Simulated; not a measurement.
Born–Oppenheimer molecular dynamics of BrH5Si (7 atoms, charge 0, multiplicity 1). It starts at the highest image of a converged band. Of that band: Neighbouring images differ by up to 1.7 eV, so the band resolves the path poorly. A vibrational analysis at the climbing image gives 2 clearly imaginary modes (1110i, 172i cm⁻¹): a point of higher order, so a lower path passes nearby.

The calculation used an electronic-structure code, RKS B3LYP-D4/def2-mTZVP.

```json
{
  "ensemble": "NVE (velocity Verlet)",
  "time step": "0.5 fs",
  "steps asked": "200",
  "starting velocities drawn for": "300 K",
  "seed": "4754"
}
```

First frame:

```xyz
7
Properties=species:S:1:pos:R:3
Si -0.511 -0.257 -0.263
H 0.771 -0.658 0.783
H -0.068 -1.341 -1.161
H -1.447 -0.670 0.800
H -1.137 0.807 -1.063
H 1.106 0.192 0.707
Br 1.285 1.927 0.197
```

(1) How far do the bonds stretch over the last three quarters of this one trajectory? (Pairs bonded in most of those frames.)

Results:

(1) 
```tsv
bond	mean (Å)	spread (Å)	shortest	longest
Si1–H3	1.477	0.009	1.46	1.50
Si1–H4	1.477	0.014	1.45	1.50
Si1–H5	1.486	0.040	1.42	1.54
Si1–Br7	2.355	0.282	1.94	2.81
H2–H6	0.745	0.030	0.70	0.79
```

Mean temperature of the second half: 3075 K. The conserved energy stayed within 0.16 meV per atom of its start (net change 0.092 meV per atom), so the integration is sound. The system heated up, since it started high on the potential surface and ran downhill. A run of 0.1 ps of so small a system gives no equilibrium averages. The orbitals stay closed-shell, which can raise the energy where a bond breaks towards radicals; this wasn't checked here.

Time of the run: 6.4 min on 2 threads of Arm Neoverse N1 (shared host), peak memory 0.14 GiB.
